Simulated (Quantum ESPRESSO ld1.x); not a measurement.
Values are calculated unless marked as measured or tabulated.
Question: The aim is neutral neptunium in [Rn] 5f4 6d1 7s2. What will ld1.x (Quantum ESPRESSO 7.5) do with this input?

```
 &input
    zed=93.0,
    iswitch=1,
    rel=2,
    dft='PBE',
    config='[Cd] 5f4 6d1 7s2',
    lsmall=.true.,
    prefix='ld1',
    max_out_wfc=37,
    file_charge='ld1.rho',
 /
```

Answer: Refused. The program stops in el_config with "wrong core: Cd": the cores known are He, Ne, Ar, Kr, Xe, Hg and Rn.

Output (excerpt):

```
     Program LD1 v.7.5 starts

 %%%%%%%%%%%%%%%%%%%%%%%%%%%%%%%%%%%%%%%%%%%%%%%%%%%%%%%%%%%%%%%%%%%%%%%%%%%%%%
     Error in routine el_config (1):
     wrong core: Cd
 %%%%%%%%%%%%%%%%%%%%%%%%%%%%%%%%%%%%%%%%%%%%%%%%%%%%%%%%%%%%%%%%%%%%%%%%%%%%%%

     stopping ...
```

Run on one thread of a shared host, so times are rough (Intel(R) Xeon(R) Processor @ 2.60GHz): 0.49 s of CPU time, 0.5 s wall.
